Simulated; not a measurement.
A nudged elastic band was laid between two geometries of CH4 + H5NOSi (13 atoms, charge 0, multiplicity 1).

Theory: RKS BLYP/def2-SVP.

```
movable images  : 5
climbing image  : yes
spring          : 5.0 eV/Å²
optimiser       : quadratic models (default)
start path      : straight line
force threshold : 0.05 eV/Å
iteration limit : 60
end points      : relaxed
```

First end point:

```xyz
13
Properties=species:S:1:pos:R:3
Si -0.128 2.101 0.259
N -0.622 0.460 0.589
H 1.348 2.188 0.455
H -0.557 2.348 -1.159
O -0.716 3.314 1.279
H 0.478 -1.811 -0.526
C 0.842 -2.798 -0.869
H -1.512 0.093 0.240
H -0.363 0.000 1.467
H -1.671 3.498 1.220
H 1.661 -3.143 -0.208
H 1.222 -2.713 -1.905
H 0.016 -3.536 -0.843
```

Last end point:

```xyz
13
Properties=species:S:1:pos:R:3
Si 1.064 0.713 -0.649
N -2.620 0.057 1.676
H 2.327 1.511 -0.551
H 0.146 1.358 -1.659
O 0.384 0.756 0.894
H -2.045 -0.795 1.672
C 1.466 -1.043 -1.238
H -2.675 0.426 0.719
H -2.157 0.757 2.269
H -0.557 0.489 0.972
H 2.147 -1.557 -0.528
H 1.967 -1.010 -2.229
H 0.552 -1.664 -1.346
```

Q: What changes between the two ends?

A: Bonds broken: Si1–N2, H6–C7. Bonds formed: Si1–C7, N2–H6. CH4 + H5NOSi becomes CH6OSi + H3N.

Q: Give the energies along the band, and the barrier.

A: The forces met the threshold. The highest image is number 3 of 0 to 6, 2.69 eV above the first end and 2.07 eV above the last; the last end lies 0.61 eV above the first. Neighbouring images differ by up to 2.6 eV, so the band resolves the path poorly. The order of the stationary point at the top wasn't checked. The orbitals stay closed-shell, which can raise the energy where a bond breaks towards radicals; this wasn't checked here.

```
image  path coordinate (Å)  energy (eV)  Si1–N2 (Å)  H6–C7 (Å)  Si1–C7 (Å)
    0                 0.00         0.00        1.75       1.11        5.12
    1                 1.90         0.02        1.74       1.11        4.48
    2                 3.80         0.10        1.74       1.11        3.56
    3                 5.69         2.69        1.94       1.58        2.37
    4                 7.93         1.13        2.98       2.32        1.94
    5                10.17         0.64        4.23       3.23        1.90
    6                12.41         0.61        4.41       4.57        1.90
```

Q: What is the geometry of the highest image?

A: 
```xyz
13
Properties=species:S:1:pos:R:3:forces:R:3
Si 0.288 0.845 -0.044 -0.03 0.03 -0.02
N -0.969 -0.208 0.995 0.01 0.00 0.01
H 1.650 0.705 0.545 -0.01 -0.02 -0.01
H -0.139 1.027 -1.474 0.00 0.02 0.01
O -0.048 2.408 0.595 0.01 0.00 0.02
H -0.375 -1.007 0.363 -0.01 0.01 0.00
C 0.649 -1.374 -0.789 0.00 -0.03 0.02
H -1.967 -0.111 0.760 0.00 0.00 0.00
H -0.859 -0.162 2.020 0.00 -0.01 0.00
H -0.746 2.899 0.124 0.00 -0.01 -0.02
H 1.119 -2.183 -0.179 0.01 0.00 -0.01
H 1.470 -0.980 -1.427 0.01 0.00 0.00
H -0.071 -1.858 -1.490 0.00 0.01 0.01
```

The run took 2.8 min on 2 threads of Intel(R) Xeon(R) Platinum 8488C (Sapphire Rapids) (shared host), peak memory 0.16 GiB.
